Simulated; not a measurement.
Coulomb parameter of the 5d shell of the tantalum ion Ta+ in the model configuration [Xe] 4f14 5d2 6s1 6p1, as a second difference U = [E(n + 0.5) + E(n - 0.5) - 2 E(n)] / (0.5)^2 with all orbitals relaxed. "Bare": the charge of the atom changes with n. "Screened": the 6p shell takes up the change at fixed total charge, which measures U(5d,5d) + U(6p,6p) - 2 U(5d,6p). Method: scalar-relativistic Kohn-Sham, PBEsol, spin-unpolarised, spherical densities, finite nucleus; Fermi nuclear charge, rms radius 5.3507 fm; computed with a radial shooting solver on a logarithmic mesh with Libxc functionals. Estimate both.

Answer. U(bare) = 9.395 eV, U(screened by 6p) = 1.650 eV, against the Slater integral F0(5d,5d) = 12.477 eV with frozen orbitals.

Cost: 5 timed runs behind this took 0.13 to 0.14 s of wall time each (median 0.13 s), on one thread (processor not recorded).
